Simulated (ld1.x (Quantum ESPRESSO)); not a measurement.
# Pseudopotential generation for lead: TM, PBE, fully relativistic.

```json
{"Element": "lead (Pb)", "Generator": "ld1.x (Quantum ESPRESSO) 7.5", "Type": "norm-conserving Troullier–Martins (Kleinman–Bylander form)", "Functional": "PBE", "Relativity": "fully relativistic", "Frozen core": "[Kr] 4d10 4f14", "Valence charge": "22", "Reference configuration": "5s2 5p6 5d10 6s2 6p2", "Partial waves": "5s (bound): rc 1.50 bohr; 5d (bound): rc 2.05 bohr; 5p (bound): rc 0.95 bohr", "Local potential": "the p channel", "Core correction": "a·sin(br)/r model core inside 0.65 bohr"}
```

Open shells are filled in proportion to 2j + 1 (rel_dist='average').

Occupied shells without a wave of their own: 6p, 6s. They enter only through the test configuration that unscreens the potential, and ld1.x also counts them in the model core charge.

All-electron outer shells of the reference configuration (PBE, scalar-relativistic, ld1.x):

```
shell  level (eV)  outermost node (bohr)  outermost maximum (bohr)
   4d     -402.09                   0.19                      0.39
   5s     -144.16                   0.45                      0.79
   4f     -132.89                      –                      0.35
   5p      -85.83                   0.49                      0.88
   5d      -21.18                   0.52                      1.07
   6s      -12.04                   1.01                      1.95
   6p       -3.50                   1.18                      2.67
```

Problem. Does the generator finish with these settings?

Solution. Yes, a potential is produced.

Problem. Tests: 5s2 5p6 5d10 6s2 6p1; 5s2 5p6 5d10 6s2 6p0; 5s2 5p6 5d10 6s1 6p0; 5s2 5p6 5d10 6s1 6p2; 5s2 5p6 5d10 6s0 6p4; 5s2 5p6 5d10 6s1 6p3; 5s2 5p6 5d9 6s2 6p3. Which has the largest error in its energy relative to the reference configuration, and how large is it?

Solution. 5s2 5p6 5d10 6s0 6p4, with -5272 meV (all-electron minus pseudo) on +17.48 eV.

A Bessel basis up to 400 Ry misses an occupied level by 6.49 Ry, so cutoffs and ghosts were not judged. The potential misses its own reference levels by up to 15.7 eV, so it is not fit for use. ld1.x takes every shell without a wave as core, so the model core holds the 6p, 6s electrons as well and exchange and correlation see them twice. This cancels in the reference configuration, but the file is broken for other ones, and its errors say nothing about a proper core correction.

The run behind this needed 1.9 s of wall time on one thread (processor not recorded).
